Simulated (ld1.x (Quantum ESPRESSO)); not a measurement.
Scattering properties, TM potential for Pt (Z = 78)

Pt (Z = 78), norm-conserving Troullier–Martins (Kleinman–Bylander form), made with ld1.x (Quantum ESPRESSO) 7.5 (LDA (PZ), non-relativistic). Core [Xe] 4f14, reference 5d9.5 6s0.5 6p0. Waves: 6p (bound, empty): rc 2.85 bohr; 5d (bound): rc 2.30 bohr; 6s (bound): rc 2.10 bohr. Local part: the s channel. Core correction: none.

The phase is arctan(r·u′/u) with u = r·R(r), unwrapped; energies in Ry, scanned from -2 to 5 Ry. A pole is an energy at which the radial function vanishes at the test radius. The pseudo phase is shifted by a multiple of π to meet the all-electron one at the reference energy, and phase errors are pseudo minus all-electron; the curves can meet again beyond the range given. Levels narrower than the energy grid can be missing from the lists of poles.

For each channel, where are the poles, and over which energies does the pseudopotential scatter like the atom?

```csv
channel,radius (bohr),reference energy (Ry),"poles, all-electron","poles, pseudo",unbroken range about the reference energy with phases within 0.05 rad,phase error 1 Ry above the reference energy (rad)
s,3.12,-0.28,1.06,"0.95, 3.39",below 1.5,-0.014
p,3.12,-0.05,1.97,1.85,below 3.1,-0.011
d,3.12,-0.45,"-0.30, 3.89","-0.29, 4.70",below 0.8,+0.023
```

Phases in the d channel:

```
E (Ry)  all-electron  pseudo
 -2.00         1.344   1.345
 -1.76         1.327   1.329
 -1.52         1.305   1.307
 -1.28         1.273   1.275
 -1.04         1.219   1.222
 -0.80         1.091   1.096
 -0.56         0.127   0.136
 -0.32        -1.540  -1.538
 -0.08        -1.724  -1.718
  0.16        -1.809  -1.799
  0.40        -1.882  -1.865
  0.64        -1.966  -1.937
  0.88        -2.086  -2.031
  1.12        -2.288  -2.173
  1.36        -2.679  -2.418
  1.60        -3.348  -2.865
  1.84        -3.933  -3.493
  2.08        -4.240  -3.968
  2.32        -4.401  -4.229
  2.56        -4.498  -4.375
  2.80        -4.562  -4.467
  3.04        -4.609  -4.529
  3.28        -4.645  -4.574
  3.52        -4.675  -4.609
  3.76        -4.700  -4.637
  4.00        -4.723  -4.660
  4.24        -4.744  -4.680
  4.48        -4.765  -4.698
  4.72        -4.786  -4.713
  4.96        -4.809  -4.728
```

The calculation behind this needed 1.1 s on one thread (processor not recorded).
